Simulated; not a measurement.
Reaction (redistribution): `C[CH](C)[Cd][F]` + `[CH3][Al]([F])[F]` → `[CH3][Cd][CH](C)C` + `[F][Al]([F])[F]`

Calculated with an electronic-structure code (gas phase, PBE0-D4/def2-TZVP geometries, no zero-point term in ΔE). CCSD(T)/CBS adds triple-zeta CCSD(T) − MP2 to the extrapolated MP2 energy (def2 sets, frozen cores). This one scheme is used for every species. def2 core potentials past Kr. For Cd outer-core shells are correlated without core-valence functions, which leaves a few kJ/mol of doubt a bond. One conformer a species, not always the lowest.

```csv
species,CCSD(T)/CBS(def2) energy (Eh)
`C[CH](C)[Cd][F]`,-385.89104
`[CH3][Al]([F])[F]`,-481.63134
`[CH3][Cd][CH](C)C`,-325.92467
`[F][Al]([F])[F]`,-541.62884
```

Task: Work out ΔE.

Result: ΔE = (-325.92467) + (-541.62884) − (-385.89104) − (-481.63134) = -0.03113 Eh = -81.7 kJ/mol.

Largest T1 diagnostic among the species: 0.014.

In def2-TZVPP, CCSD(T) changes the Hartree–Fock value by −15.1 kJ/mol (the triples alone add −1.2 kJ/mol) and MP2 changes it by −24.8 kJ/mol. From BLYP to BHLYP (50 % exact exchange), in def2-TZVPP and without D4, ΔE moves by −12.7 kJ/mol. Leaving LDA and LC-ωPBE aside and taking each functional with its dispersion term where it has one, the values, not all of them listed here, spread over 20.6 kJ/mol, from PBE-QIDH to PBE-D4. LDA lies −7.8 kJ/mol from PBE without D4.

Wall times of runs on species here: PBE0-D4/def2-TZVP vibrational analysis (3 runs), 55 s to 2.9 min each. They ran on 2 to 4 threads of AMD EPYC 7R13 or Arm Neoverse V2 (where recorded), plus one NVIDIA H100 GPU for one of the runs. Some shared hosts and GPUs; development build.
